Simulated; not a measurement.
Consider the ligand exchange at the Al–C bond: `C#[C][Al]([NH2])[F]` + HBr → `[NH2][Al]([F])[Br]` + `C#C`.

Gas-phase electronic energies from the program, PBE0-D4/def2-TZVP geometries. CCSD(T)/CBS is the MP2 limit (def2-TZVPP, def2-QZVPP) plus CCSD(T) − MP2 in def2-TZVPP, frozen cores. This one scheme is used for every species. DFT in def2-TZVPP. B3LYP here is the variant with VWN-RPA as its local correlation; programs differ in this. For Br outer-core shells are correlated without core-valence functions, which leaves a few kJ/mol of doubt a bond. Scalar relativity is left out up to krypton. One conformer a species, not always the lowest.

| level | ΔE (eV) |
| --- | --- |
| B97M-V | -0.93 |
| r2SCANh-D4 | -1.01 |
| CAM-B3LYP-D4 | -0.98 |
| B3LYP | -0.96 |
| r2SCAN0 | -1.03 |
| BHLYP | -1.02 |
| CCSD/def2-TZVPP | -0.98 |
| HF/def2-QZVPP | -1.08 |

Problem. What does CCSD(T)/CBS give? (An estimate is asked.)

Solution. The calculation gave: -1.01 eV. The listed levels differ from it by 0.08, 0.00, 0.03, 0.05, -0.02, -0.01, 0.03, -0.07 eV.

Largest T1 diagnostic among the species: 0.013.

From r2SCAN to r2SCAN0 (25 % exact exchange), in def2-TZVPP and without D4, ΔE moves by −0.04 eV. In def2-TZVPP, CCSD(T) changes the Hartree–Fock value by +0.12 eV (the triples alone add +0.02 eV) and MP2 changes it by +0.08 eV.

CCSD(T)/CBS has its own doubt, a few kJ/mol and more with outer-core shells, so smaller differences from it don't rank the levels.

Wall-clock times of runs on species here (2 to 8 atoms): PBE0-D4/def2-TZVPP single point (4 runs), 0.4 to 3.1 s each; r2SCANh-D4/def2-TZVPP single point (4 runs), 0.6 to 6 s each; PBE0-D4/def2-TZVP relaxation (4 runs), 2.4 to 30 s each; PBE0-D4/def2-TZVP vibrational analysis (4 runs), 3.5 s to 2.2 min each. They ran on 2 threads of AMD EPYC 7R13 or Arm Neoverse V2 (where recorded). Some hosts were shared with other jobs. The program was a development build.
